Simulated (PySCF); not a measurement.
Computed spectra and the visible range. Vertical TDDFT excitations of isolated species (PySCF; the level stands beside each; core orbitals frozen in the response), one conformer each, no solvent. Relativistic effects are left out although some hold elements past zinc. Ions are computed without counter-ions or solvent.

1. `CCCn1ncc(F)n1`
2. `C=COC1=CS[CH+]S1`
3. `CC(=O)CCF`
4. `S=C=Cc1ccncc1`
5. `Br[C@@H]1C[C@H]2C[C@@H]1C2`
6. `CC[Si@@H](Cl)OC`

For which of them does the calculation put a singlet between 380 and 750 nm?

4.

1. (CAM-B3LYP/def2-SVPD on a GFN2-xTB geometry) 193 nm (f 0.205); 190 nm (f 0.002); 167 nm (f 0.027); 165 nm (f 0.035); 162 nm (f 0.009).
2. (CAM-B3LYP/def2-SVPD on a GFN2-xTB geometry) 347 nm (f 0.092); 242 nm (f 0.000); 237 nm (f 0.017); 225 nm (f 0.022); 208 nm (f 0.514). No computed singlet lies in the visible range (380 to 750 nm); the lowest, at 347 nm, stands 0.31 eV above its violet end (3.26 eV); a Tamm–Dancoff triplet lies at 511 nm, without intensity as long as spin–orbit coupling is left out.
3. (PBE0/def2-SVPD on a GFN2-xTB geometry) 280 nm (f 0.000); 177 nm (f 0.026); 162 nm (f 0.016); 158 nm (f 0.014); 156 nm (f 0.002).
4. (PBE0/def2-SVPD on a GFN2-xTB geometry) 548 nm (f 0.000); 309 nm (f 0.000); 295 nm (f 0.000); 276 nm (f 0.002); 274 nm (f 0.402). S1 lies in the visible range (380 to 750 nm), at 548 nm, dark in the vertical dipole picture (f under 0.0005); light of that wavelength is green, and its complementary colour is purple; a Tamm–Dancoff triplet lies at 642 nm, without intensity as long as spin–orbit coupling is left out.
5. (B3LYP/def2-SVPD on a PBE0-D3(BJ)/def2-SVP geometry) 207 nm (f 0.002); 204 nm (f 0.001); 176 nm (f 0.031); 174 nm (f 0.027); 166 nm (f 0.009).
6. (B3LYP/def2-SVPD on a PBE0-D3(BJ)/def2-SVP geometry) 167 nm (f 0.018); 164 nm (f 0.002); 161 nm (f 0.011); 159 nm (f 0.008); 158 nm (f 0.041).

Wall time of the runs: TDDFT PBE0/def2-SVPD (2 runs, 13 to 14 atoms), 22 to 57 s each; TDDFT B3LYP/def2-SVPD (2 runs, 15 to 16 atoms), 42 to 90 s each; TDDFT CAM-B3LYP/def2-SVPD (2 runs, 13 to 17 atoms), 72 to 93 s each. They ran on one thread of various Arm Neoverse and Intel Xeon processors (where recorded). Each time covers all that its run computed. Some hosts were shared with other jobs, which can slow a run.
